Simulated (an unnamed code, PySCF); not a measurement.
C3H9ClSi2, SMILES C/C=C(/[SiH3])[SiH2]Cl.

Coordinates come from a PBE0-D3(BJ)/def2-SVP optimisation. The structure was generated by enumeration; whether it is a known compound was not checked. Other conformers were not sampled.

Vertical ionisation energy (IE) and electron affinity (EA) in eV. Rows of orbital energies are one-electron estimates. Where ΔSCF, EOM or ADC give a negative EA the extra electron is unbound and the value depends on the basis.

```tsv
level	IE	EA
−ε(HOMO), −ε(LUMO), M06-2X/def2-TZVP (PySCF)	9.01	0.36
−ε(HOMO), −ε(LUMO), PBE/def2-TZVP (PySCF)	6.77	2.16
ΔSCF, CAM-B3LYP/def2-SVPD (unnamed code), final states of multiplicity 2 and 2	9.75	-0.39
ΔSCF, PBE/def2-SVPD (unnamed code), final states of multiplicity 2 and 2	9.36	-0.18
```

Q: What vertical singlet–triplet gap does ΔSCF give with CAM-B3LYP/def2-SVPD (unnamed code) and with PBE/def2-SVPD (unnamed code)? (An estimate is asked for; the answer gives what the named calculation found.)

A: 3.91 and 3.88 eV (triplet above singlet where positive).
